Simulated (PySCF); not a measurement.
## Atomic charges against the basis set

Compound: C6H5FO.
Cartesian coordinates in Å at the PBE0-D3(BJ)/def2-SVP level; atoms count from 1:
```xyz
13
C6H5FO angstrom
O      2.3350   -0.0403   -0.4303
C      1.0160   -0.2607   -0.2882
C      0.4205   -1.4032   -0.8222
C     -0.9491   -1.6151   -0.6706
C     -1.7413   -0.6939    0.0133
C     -1.1568    0.4528    0.5544
C      0.2027    0.6490    0.3967
F      0.8094    1.7389    0.9013
H      2.5485    0.7949    0.0050
H      1.0541   -2.1146   -1.3550
H     -1.4006   -2.5145   -1.0945
H     -2.8133   -0.8628    0.1291
H     -1.7396    1.1996    1.0968
```

PBE0 throughout (PySCF), one geometry, spherical d and f functions. One conformer (not necessarily the lowest) at the PBE0-D3(BJ)/def2-SVP geometry, without solvent, vibrations or thermal averaging. The first 7 of 13 kinds of atom are listed.

Mulliken charges (e):

```tsv
basis	functions	O1	C2	C3	C4	C5	C6	C7
STO-3G	45	-0.248	+0.074	-0.103	-0.090	-0.095	-0.109	+0.066
pcSseg-0	82	-0.648	+0.195	-0.170	-0.239	-0.242	-0.196	+0.272
6-31G	82	-0.628	+0.228	-0.145	-0.174	-0.172	-0.179	+0.267
6-31G*	122	-0.660	+0.295	-0.214	-0.173	-0.178	-0.250	+0.349
cc-pVDZ	137	-0.175	+0.025	-0.003	+0.011	-0.006	-0.017	+0.140
def2-SVP	137	-0.200	+0.075	-0.060	-0.013	-0.020	-0.082	+0.227
pcSseg-1	161	-0.360	+0.088	-0.106	-0.071	-0.086	-0.135	+0.292
aug-cc-pVDZ	229	-0.693	+0.327	+0.904	+0.532	+0.683	+0.488	+0.549
6-311+G(2d,p)	246	-0.450	+0.204	-0.048	-0.129	-0.135	-0.006	+0.167
def2-TZVP	278	-0.380	+0.130	-0.203	-0.107	-0.128	-0.200	+0.269
cc-pVTZ	310	-0.257	+0.097	-0.151	-0.114	-0.132	-0.193	+0.224
IGLO-III	330	-0.392	+0.222	-0.154	-0.107	-0.119	-0.134	+0.242
```

IAO charges (e):

```csv
basis,functions,O1,C2,C3,C4,C5,C6,C7
STO-3G,45,-0.270,+0.074,-0.167,-0.144,-0.151,-0.174,+0.092
pcSseg-0,82,-0.428,+0.152,-0.180,-0.150,-0.166,-0.182,+0.191
6-31G,82,-0.453,+0.161,-0.178,-0.150,-0.165,-0.180,+0.199
6-31G*,122,-0.463,+0.184,-0.183,-0.146,-0.162,-0.181,+0.226
cc-pVDZ,137,-0.461,+0.184,-0.188,-0.149,-0.166,-0.184,+0.227
def2-SVP,137,-0.456,+0.181,-0.183,-0.145,-0.163,-0.181,+0.224
pcSseg-1,161,-0.466,+0.183,-0.186,-0.150,-0.167,-0.183,+0.226
aug-cc-pVDZ,229,-0.483,+0.189,-0.188,-0.151,-0.169,-0.184,+0.232
"6-311+G(2d,p)",246,-0.484,+0.189,-0.187,-0.151,-0.168,-0.184,+0.232
def2-TZVP,278,-0.481,+0.191,-0.188,-0.151,-0.168,-0.185,+0.235
cc-pVTZ,310,-0.479,+0.190,-0.189,-0.151,-0.169,-0.186,+0.234
IGLO-III,330,-0.485,+0.190,-0.189,-0.152,-0.170,-0.185,+0.234
```

Q: Which scheme is steadiest as the basis changes?

A: Largest range over the bases for any column: IAO 0.22 e, Mulliken 1.12 e. IAO charges move least and Mulliken charges most, counted in e. Without the minimal STO-3G basis the ranges are IAO 0.06, Mulliken 1.12 e.

Q: How much do the charges still move between the two largest bases, cc-pVTZ and IGLO-III?

A: At most, over all atoms: Mulliken 0.134 e, IAO 0.006 e.

Q: What do the same runs give for the total energy, the frontier levels and the dipole moment?

A: 
```csv
basis,energy (Eh),HOMO (eV),LUMO (eV),μ (D)
STO-3G,-400.9825,-3.86,2.94,0.94
pcSseg-0,-405.3299,-6.80,-0.36,1.06
6-31G,-406.1509,-6.52,-0.02,1.10
6-31G*,-406.2488,-6.34,0.09,0.69
cc-pVDZ,-406.2895,-6.46,-0.11,0.50
def2-SVP,-405.9643,-6.58,-0.22,0.60
pcSseg-1,-406.2175,-6.71,-0.37,0.72
aug-cc-pVDZ,-406.3166,-6.69,-0.44,0.71
"6-311+G(2d,p)",-406.3825,-6.70,-0.45,0.74
def2-TZVP,-406.4189,-6.65,-0.36,0.66
cc-pVTZ,-406.4044,-6.61,-0.30,0.59
IGLO-III,-406.4260,-6.68,-0.43,0.69
```

The dipole is fixed by the density alone, so its range of 0.60 D shows that the density itself changes with the basis, not only its division among atoms.

Run times: 12 timed runs behind this (inputs of 13 atoms) took 4.1 to 50 s of wall time each (median 15 s), on one thread (processor not recorded). Of these: PBE0/STO-3G NMR shielding, 4.1 s; PBE0/6-31G NMR shielding, 8.2 s; PBE0/6-31G* NMR shielding, 13 s; PBE0/aug-cc-pVDZ NMR shielding, 30 s; PBE0/def2-TZVP NMR shielding, 40 s; PBE0/IGLO-III NMR shielding, 50 s. This isn't a like-for-like benchmark.
